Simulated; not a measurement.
Lr2+, configuration [Xe] 4f14 5d10 5f14 6s1.5 6p6 7s1.5 (fractional occupations, a model configuration). Calculated with a radial shooting solver on a logarithmic mesh with Libxc functionals: scalar-relativistic Kohn-Sham, PW91, spin-polarised, spherical densities, point nucleus; open shells are filled with parallel spins first (spin-orbit coupling, left out, can overturn this in heavy ions).

Normalised radial functions P(r) = r R(r), r in bohr:

```
   r/bohr * 6p up, o 6p down, + 6d up (the largest magnitude, 0.959, reaches the edge; | marks zero, & curves that meet)
0.0009066                             &
 0.001064                             &
 0.001239                             &
 0.001453                             &
 0.001692                             &
 0.001986                             &
  0.00233                             &
 0.002713                             &
 0.003183                             +&
 0.003706                             +&
 0.004349                             +&
 0.005063                             +&
 0.005942                             +&
 0.006917                             + &
 0.008117                             + &
 0.009526                             +  &
  0.01109                             +  &
  0.01301                             +   &
  0.01515                             +   &
  0.01778                             |+   &
   0.0207                             |+   &
  0.02429                             |+   &
  0.02827                             |+   &
  0.03318                             | + &
  0.03894                             | +&
  0.04533                             | &+
   0.0532                            &|   +
  0.06193                          &  |   +
  0.07267                        &    |   +
   0.0846                      &      |   +
  0.09928                      &      |  +
   0.1156                        &    | +
   0.1356                           & +
   0.1592                          +  |  &
   0.1853                        +    |      &
   0.2175                       +     |         &
   0.2531                        +    |        &
   0.2971                          +  |   &
   0.3458                          &  +
   0.4058                   &         |   +
   0.4725               &             |      +
   0.5544                &            |        +
   0.6507                       &     |       +
   0.7575                             |  &+
   0.8889                           + |             &
    1.035                      +      |                      &
    1.214                +            |                          &
    1.414            +                |                          &
    1.659         +                   |                      &
    1.931         +                   |                 &
    2.266          +                  |           &
     2.66            +                |      &
    3.096                +            |   &
    3.634                   +         | &
     4.23                      +      |&
    4.964                         +   &
    5.779                           + &
    6.782                            +&
    7.895                             &
    9.265                             &
```

6p up: eigenvalue -48.895 eV, 4 radial nodes at r = 0.0510, 0.145, 0.327, 0.721 bohr, <r> = 1.48 bohr, 90 % of the charge inside 2.14 bohr. 6p down: eigenvalue -48.485 eV, 4 radial nodes at r = 0.0510, 0.145, 0.327, 0.721 bohr, <r> = 1.48 bohr, 90 % of the charge inside 2.14 bohr. 6d up (empty): eigenvalue -17.186 eV, 3 radial nodes at r = 0.133, 0.345, 0.853 bohr, <r> = 2.33 bohr, 90 % of the charge inside 3.52 bohr.

Time and hardware: the run behind this took 0.61 s (wall time) on one thread (processor not recorded).
